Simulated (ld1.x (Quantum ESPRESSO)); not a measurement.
Logarithmic derivatives: polonium, RRKJ

ld1.x (Quantum ESPRESSO) 7.5 input, shortened:

```
&input
   title='Po', zed=84., rel=1, dft='PZ', iswitch=3,
   config='[Xe] 4f14 5d10 6s2 6p2'
 /
 &inputp
   pseudotype=2, tm=.false., lloc=1,
   nlcc=.false.
 /
2
6S  1  0   2.00   0.00  1.60  1.60  0.0
6P  2  1   2.00   0.00  2.25  2.25  0.0
 &test
   configts(1)='6s2 6p2'
 /
```

The phase is arctan(r·u′/u) with u = r·R(r), unwrapped; energies in Ry, scanned from -5 to 5 Ry. A pole is an energy at which the radial function vanishes at the test radius. The pseudo phase is shifted by a multiple of π to meet the all-electron one at the reference energy, and phase errors are pseudo minus all-electron; the curves can meet again beyond the range given. Levels narrower than the energy grid can be missing from the lists of poles.

Task: For each channel, where are the poles, and over which energies does the pseudopotential scatter like the atom?

Result:

| channel | radius (bohr) | reference energy (Ry) | poles, all-electron | poles, pseudo | unbroken range about the reference energy with phases within 0.05 rad | phase error 1 Ry above the reference energy (rad) |
| --- | --- | --- | --- | --- | --- | --- |
| s | 2.46 | -2.52 | -1.25 | -1.27, 4.91 | below 0.9 | -0.003 |
| p | 2.46 | -1.58 | 0.75 | 0.64 | below 2.5 | -0.004 |

Phases in the p channel:

```csv
E (Ry),all-electron,pseudo
-5.00,1.320,1.317
-4.74,1.306,1.303
-4.48,1.290,1.287
-4.22,1.271,1.268
-3.96,1.248,1.245
-3.70,1.220,1.216
-3.44,1.183,1.180
-3.18,1.135,1.131
-2.92,1.068,1.064
-2.66,0.969,0.965
-2.40,0.813,0.809
-2.14,0.546,0.542
-1.88,0.093,0.092
-1.62,-0.466,-0.466
-1.36,-0.882,-0.882
-1.10,-1.124,-1.126
-0.84,-1.268,-1.271
-0.58,-1.360,-1.365
-0.32,-1.425,-1.431
-0.06,-1.473,-1.480
0.20,-1.511,-1.519
0.46,-1.542,-1.552
0.72,-1.568,-1.580
0.98,-1.591,-1.605
1.24,-1.612,-1.629
1.50,-1.632,-1.652
1.76,-1.651,-1.676
2.02,-1.670,-1.701
2.28,-1.689,-1.728
2.54,-1.710,-1.760
2.80,-1.732,-1.799
3.06,-1.756,-1.848
3.32,-1.785,-1.915
3.58,-1.819,-2.016
3.84,-1.860,-2.182
4.10,-1.914,-2.490
4.36,-1.987,-3.057
4.62,-2.091,-3.695
4.88,-2.252,-4.079
```

The run behind this needed 2.2 s of wall time on one thread (processor not recorded).
